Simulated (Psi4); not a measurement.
Here is a job for Psi4.
```
memory 2 GB

molecule {
-1 1
O     1.14119970    0.27275617   -0.37828883
C     0.01399973    0.30902939    0.19007090
H    -0.19132679    1.20747699    0.86167798
C    -1.01879722   -0.56413534    0.13347947
H    -1.93523585   -0.39299447    0.68579554
H    -0.97425000   -1.46589618   -0.46246509
}

set {
  basis 6-31g**
}

energy('ccsd(t)')
print_variables()
```

### Question
What nuclear repulsion energy does CCSD(T)/6-31G** run with Psi4 give?

### Answer
63.6131 Eh

### Question
Give the MP2 correlation energy at the level CCSD(T)/6-31G**.

### Answer
-0.4710 Eh

### Question
What coupled-cluster correlation energy (without the perturbative part) does CCSD(T)/6-31G** give?

### Answer
-0.4908 Eh

### Question
What is the computed number of basis functions (CCSD(T)/6-31G**)?

### Answer
60

### Question
Predict the total energy from CCSD(T)/6-31G**.

### Answer
-152.7954 Eh

The molecule is the enolate of acetaldehyde. 6-31G** has no diffuse functions, which anions need for reliable energies.
